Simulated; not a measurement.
InH2(CF3) (CH₂F₃In). The state is a triplet with charge 0. Geometry PBE0-D4/def2-SVP, that of the neutral singlet; atoms count from 1.

```xyz
7

In   -0.129   -0.524   -1.151
H    -1.721   -1.007   -1.601
H     1.294   -0.634   -2.116
C     0.103    0.374    0.875
F    -0.758   -0.127    1.777
F    -0.123    1.703    0.825
F     1.333    0.214    1.391
```

In the def2 sets In takes a core potential; there is no spin–orbit coupling. At PBE0-D4/def2-TZVP a singlet of charge 0 lies 4.28 eV below the triplet at the same geometry.

(1) Estimate the Mulliken populations from the PBE0/def2-TZVP orbitals of the program.

(2) Where does the spin sit?

(3) And the Mayer bond orders between heavy atoms (over 0.3)?

Results:

(1) 
```csv
atom,charge (e),spin (α − β)
In1,-0.10,1.14
H2,-0.02,0.04
H3,-0.02,0.04
C4,0.41,0.53
F5,-0.09,0.08
F6,-0.09,0.09
F7,-0.09,0.08
```
Mulliken values depend strongly on the basis.

(2) Summed by element: In 1.14, H 0.09, C 0.53, F 0.25, of 2 unpaired in all. Largest on single atoms: In1 1.14, C4 0.53, F6 0.09.

(3) In1–C4 0.56 (2.23 Å); C4–F5 1.17 (1.34 Å); C4–F6 1.16 (1.35 Å); C4–F7 1.17 (1.34 Å).
